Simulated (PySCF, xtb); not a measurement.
C2H4FNOSi, SMILES O=C=N[SiH2]CF.

GFN2-xTB run with xtb at its own geometry gives an orbital gap of 5.20 eV and a dipole moment of 3.51 D.

The structure is a stationary point at B3LYP-D3(BJ)/def2-SVP. The structure was generated by enumeration, and PubChem lists no compound with its InChIKey, so it may never have been made. Other conformers were not sampled.

### Question
What does PySCF with PBE/def2-TZVP give? (The exact figures need the calculation; the answer reports its results.)

### Answer
gap 6.34 eV (levels -7.07 and -0.72 eV), dipole 2.86 D.
